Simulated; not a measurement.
Reaction (formal exchange of groups at a B–O bond): `CB(S)O[SiH3]` + `C#COC` → `COB(C)S` + `C#CO[SiH3]`

Isolated molecules relaxed with PBE0-D4/def2-TZVP; ΔE leaves out vibrations. CBS: MP2 limit from def2 TZ/QZ plus the TZ coupled-cluster correction, frozen cores. This one scheme is used for every species. DFT in def2-TZVPP. One conformer a species, not always the lowest.

```csv
level,ΔE (kJ/mol),difference from CCSD(T)/CBS
LDA (SPW92),0.8,-1.5
revPBE-D4,2.5,0.2
r2SCAN-D4,3.5,1.2
PBE0-D4,3.5,1.2
ωB97X-V,2.4,0.1
ωB97M-V,2.4,0.1
B2PLYP,3.6,1.3
CCSD(T)/def2-SVP,-1.4,-3.7
MP2/def2-TZVPP,1.2,-1.1
CCSD/def2-TZVPP,2.6,0.3
CCSD(T)/def2-TZVPP,2.1,-0.2
HF/def2-QZVPP,9.1,6.8
MP2/def2-QZVPP,1.4,-0.9
HF/CBS(def2),9.1,6.8
MP2/CBS(def2),1.4,-0.9
CCSD/CBS(def2),2.8,0.5
CCSD(T)/CBS,2.3,0
```

Largest T1 diagnostic among the species: 0.013.

Leaving LDA and LC-ωPBE aside and taking each functional with its dispersion term where it has one, the values, not all of them listed here, spread over 4.7 kJ/mol, from ωB97M-V to BHLYP-D4. At CCSD(T), def2-SVP lies −3.7 kJ/mol from the extrapolated value and def2-TZVPP −0.2 kJ/mol. In def2-TZVPP, CCSD(T) changes the Hartree–Fock value by −6.8 kJ/mol (the triples alone add −0.5 kJ/mol) and MP2 changes it by −7.7 kJ/mol.

CCSD(T)/CBS has its own doubt, a few kJ/mol and more with outer-core shells, so smaller differences from it don't rank the levels.

Wall-clock times of runs on species here (8 to 12 atoms): revPBE-D4/def2-TZVPP single point (4 runs), 1.5 to 2.5 s each; PBE0-D4/def2-TZVP vibrational analysis (3 runs), 81 s to 3.1 min each. They ran on 2 to 4 threads of various AMD EPYC and Arm Neoverse processors (where recorded). Some hosts were shared, so the times are rough. The program was a development build.
